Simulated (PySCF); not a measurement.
Cartesian coordinates in Å; atom numbers follow the order of the lines, from 1:
```xyz
14

P     1.752    0.424    0.401
B     0.370    0.374   -0.981
C    -0.866   -0.610   -0.647
C    -1.699   -0.285    0.569
Cl   -0.753   -0.491    2.102
H     1.584    1.186    1.579
H     2.956    0.990   -0.090
H     2.251   -0.786    0.942
H     1.049    0.012   -1.936
H     0.087    1.566   -1.066
H    -0.555   -1.668   -0.599
H    -1.545   -0.544   -1.518
H    -2.571   -0.942    0.691
H    -2.040    0.760    0.569
```

Geometry: PBE0-D3(BJ)/def2-SVP; GIAO absolute shieldings from PySCF, gas phase, non-relativistic, averaged over equivalent atoms.

At CAM-B3LYP/pcSseg-1 (144 basis functions, 19 s wall time on 1 thread of an Arm Neoverse V2, shared host):
```csv
atoms,σ (ppm)
P1,442.0
B2,135.2
C4,121.7
C3,161.5
Cl5,839.0
H6/H7/H8,27.12
H13/H14,27.56
H9/H10,29.69
H11/H12,30.30
```

Estimate the result of repeating the calculation with OPBE/pcSseg-1.

Answers


```tsv
atoms	σ at OPBE/pcSseg-1	change
P1	464.2	+22.2
B2	139.9	+4.7
C4	124.3	+2.6
C3	163.0	+1.5
Cl5	817.9	-21.1
H6/H7/H8	26.72	-0.40
H13/H14	27.32	-0.24
H9/H10	29.49	-0.20
H11/H12	30.01	-0.29
```

The largest change is at P1 (phosphorus bonded to B, 3 H). Cost: 144 basis functions, 16 s wall time on 1 thread of an Arm Neoverse V2, shared host.

A carbon bonded to boron is broadened by the quadrupolar boron nucleus and is often missing from a measured spectrum. Carbons that carry Cl, above all several Cl atoms, come out too deshielded, partly because spin–orbit coupling is missing.
